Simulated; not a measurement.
All-electron atom: the calcium ion Ca18+ in 1s1.75 2p0.25 (fractional occupations, a model configuration). All-electron calculation, non-relativistic Kohn-Sham, exchange-only LDA, spin-polarised, spherical densities, point nucleus; open shells are filled with parallel spins first. Program: a radial shooting solver on a logarithmic mesh with Libxc functionals.

Unscreened Slater integrals over Kohn-Sham orbitals (eV). They are taken over the spin-up orbitals. Empty in this configuration: 2s.

integral,value
"F0(2p,2p)",92.675
"F2(2p,2p)",44.698
"F0(2p,1s)",124.50
"G1(2p,1s)",24.520
"F0(2p,2s)",83.624
"G1(2p,2s)",46.418
"F0(1s,1s)",334.36
"F0(1s,2s)",109.03
"G0(1s,2s)",11.102
"F0(2s,2s)",78.064

Derived for the open shells (J is the average intra-shell exchange parameter used in DFT+U). 2p: J = F2/5 = 8.940 eV.

Cost: the calculation behind this took 0.05 s of wall time on one thread (processor not recorded).
